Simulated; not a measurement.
Calculated with an electronic-structure code (gas phase, PBE0-D4/def2-TZVP geometries, no zero-point term in ΔE). CBS: MP2 limit from def2 TZ/QZ plus the TZ coupled-cluster correction, frozen cores. This one scheme is used for every species. DFT in def2-TZVPP. HSE06 is defined as in plane-wave codes. Elements past krypton have def2 core potentials. For In outer-core shells are correlated without core-valence functions, which leaves a few kJ/mol of doubt a bond.

`[CH3][In]([CH3])[SiH3]` + BH₃ → `[BH2][In]([CH3])[SiH3]` + CH₄  (formal exchange of groups at the In–C bond)

`[CH3][In]([CH3])[SiH3]`:

Cartesian coordinates in Å:
```
C -0.298 -1.577 1.557
In -0.077 -0.110 -0.018
C -1.476 -0.203 -1.665
Si 1.747 1.718 0.093
H 0.520 -1.534 2.276
H -1.239 -1.401 2.086
H -0.344 -2.580 1.127
H -1.205 0.477 -2.473
H -2.475 0.060 -1.307
H -1.524 -1.222 -2.056
H 2.956 1.283 0.849
H 1.214 2.927 0.788
H 2.202 2.161 -1.256
```

BH₃:

Cartesian coordinates in Å:
```
B 0.000 0.000 0.000
H 0.648 -0.270 0.965
H 0.487 0.632 -0.888
H -1.135 -0.362 -0.078
```

`[BH2][In]([CH3])[SiH3]`:

```xyz
12

B    -1.279   -2.108    0.753
In   -0.277   -0.280   -0.047
C    -0.656    0.645   -1.966
Si    1.554    0.942    1.327
H    -0.829   -3.205    0.578
H    -2.274   -2.045    1.417
H    -1.041    1.654   -1.802
H     0.282    0.734   -2.517
H    -1.372    0.083   -2.564
H     1.628    2.398    1.010
H     2.892    0.360    1.009
H     1.373    0.821    2.802
```

CH₄:

Z-matrix (Å, degrees):
```
C
H 1 1.090
H 1 1.090 2 109.5
H 1 1.090 2 109.5 3 -120.0
H 1 1.090 2 109.5 3 120.0
```

```
                 species  HSE06-D4 energy (Eh)
`[CH3][In]([CH3])[SiH3]`            -561.04599
                     BH₃             -26.56417
`[BH2][In]([CH3])[SiH3]`            -547.14764
                     CH₄             -40.47297
```

Work out ΔE.

ΔE = (-547.14764) + (-40.47297) − (-561.04599) − (-26.56417) = -0.01045 Eh = -6.6 kcal/mol. CCSD(T)/CBS gives -4.6 kcal/mol.

Largest T1 diagnostic among the species: 0.013.

Leaving LDA and LC-ωPBE aside and taking each functional with its dispersion term where it has one, the values, not all of them listed here, spread over 2.9 kcal/mol, from PBE-D4 to BHLYP-D4. LDA lies −1.0 kcal/mol from PBE without D4. From BLYP to BHLYP (50 % exact exchange), in def2-TZVPP and without D4, ΔE moves by +1.6 kcal/mol. At CCSD(T), def2-SVP lies −1.1 kcal/mol from the extrapolated value and def2-TZVPP +0.1 kcal/mol.

Wall times of runs on species here (4 to 13 atoms): HSE06-D4/def2-TZVPP single point, 0.45 s on 2 threads; PBE-D4/def2-TZVPP single point (4 runs), 0.3 to 2.2 s each on 2 to 4 threads; PBE0-D4/def2-TZVPP single point (4 runs), 0.25 to 2.2 s each on 2 to 4 threads; LC-wPBE/def2-TZVPP single point (2 runs), 1.4 to 2.3 s each on 4 threads; PBE0-D4/def2-TZVP relaxation (4 runs), 0.85 to 32 s each on 2 to 4 threads; PBE0-D4/def2-TZVP vibrational analysis (4 runs), 1.7 s to 2.2 min each on 2 to 4 threads. They ran on AMD EPYC 9R45 or Intel Xeon Platinum 8488C (where recorded). Some hosts were shared with other jobs. The program was a development build.
